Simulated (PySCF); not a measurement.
**Telling isomers of C$_{6}$H$_{4}$F$_{3}$P apart by NMR**

Single conformer, gas phase, non-relativistic Hamiltonian, averaged over atoms made equivalent by symmetry, fast rotation or ring inversion. NMR shieldings at PBE0/pcSseg-1/GIAO; GFN2-xTB structure; PySCF.

δ = σ(ref) − σ, references computed at the same level: TMS for 1H, 13C. Splittings of carbon signals by F and P are missing where no couplings were computed. Where no couplings were computed, multiplicities follow the n + 1 count of equivalent neighbours, and m marks all less simple cases (inequivalent or close neighbours, rings, F or P nearby). Shifts are as computed. Against solution values, carbons near 30 ppm lie about +3 ppm off and those near 130 ppm about +5 ppm. Of 1211 compounds with measured shifts, 218 miss one by over three times the rms of a fit or turn the order of signals round; such compounds aren't used in these exercises.

(1) Tabulate the signals of `FC(F)(F)c1cccpc1`, `C#CP(C#CC)C(F)(F)F`, `FC(F)(F)c1ccccp1`, `FC(F)(F)c1ccpcc1` and their relative energies.

(2) What is the quickest way to tell FC(F)(F)c1cccpc1 from C#CP(C#CC)C(F)(F)F?

(3) What is the quickest way to tell FC(F)(F)c1cccpc1 from FC(F)(F)c1ccpcc1?

(4) What is the quickest way to tell FC(F)(F)c1ccccp1 from FC(F)(F)c1ccpcc1?

Results:

(1) 
```json
{"SMILES": "FC(F)(F)c1cccpc1", "carbon types": "2×C 4×CH", "δC": "169.1, 162.8, 141.1, 139.4, 133.6, 132.1", "δH": "9.72 (m, 1H), 9.47 (m, 1H), 8.38 (m, 1H), 8.18 (m, 1H)", "E rel. (kcal/mol)": "0.2"}
{"SMILES": "C#CP(C#CC)C(F)(F)F", "carbon types": "4×C 1×CH 1×CH3", "δC": "140.3, 115.1, 103.3, 79.8, 73.3, 6.1", "δH": "2.53 (m, 1H), 2.25 (s, 3H)", "E rel. (kcal/mol)": "89.9"}
{"SMILES": "FC(F)(F)c1ccccp1", "carbon types": "2×C 4×CH", "δC": "170.4, 165.4, 140.7, 139.3, 135.2, 134.8", "δH": "9.33 (m, 1H), 8.56 (m, 1H), 8.30 (m, 1H), 7.99 (m, 1H)", "E rel. (kcal/mol)": "0.8"}
{"SMILES": "FC(F)(F)c1ccpcc1", "carbon types": "2×C 4×CH", "δC": "166.1, 136.7, 136.1, 134.4", "δH": "9.47 (m, 2H), 8.55 (m, 2H)", "E rel. (kcal/mol)": "0.0"}
```

Energies are electronic energies at PBE0/pcSseg-1 on these geometries, without zero-point or thermal terms, each for the one conformer computed, which needn't be the lowest.

(2) Both give the same number of carbon signals, but DEPT or the intensities differ. The first has an aromatic CH at 169.1 ppm, the second an alkyne carbon (C) at 73.3 ppm. Their most deshielded carbons lie at 169.1 and 140.3 ppm. In the proton spectra the most deshielded non-exchanging signals are 9.72 (m, 1H) and 2.53 (m, 1H).

(3) Count the carbon signals: 6 against 4. The first has a substituted aromatic carbon (C) at 141.1 ppm, the second an aromatic CH at 136.1 ppm. Their most deshielded carbons lie at 169.1 and 166.1 ppm.

(4) Count the carbon signals: 6 against 4. The first has a substituted aromatic carbon (C) at 170.4 ppm, the second a substituted aromatic carbon (C) at 136.7 ppm. Their most deshielded carbons lie at 170.4 and 166.1 ppm.

Timing: 4 timed runs behind this (PBE0/pcSseg-1 NMR shielding; inputs of 14 atoms) needed 32 s to 1.9 min of wall time each, on one thread of Arm Neoverse N1 or Arm Neoverse V1 (where recorded). Some hosts were shared with other jobs.
